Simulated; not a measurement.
Species: C$_{5}$H$_{8}$, SMILES `C(C)C=C=C` (charge 0, multiplicity 1), formula C5H8.

Q: How many basis functions does frozen-core CCSD(T)/def2-TZVPP // PBE0-D3(BJ)/def2-TZVP run with an electronic-structure code use, how many core orbitals are frozen, and how many electrons are correlated?

A: 267 basis functions and 5 frozen orbitals, which leaves 28 correlated electrons. Core time is of the order of minutes.
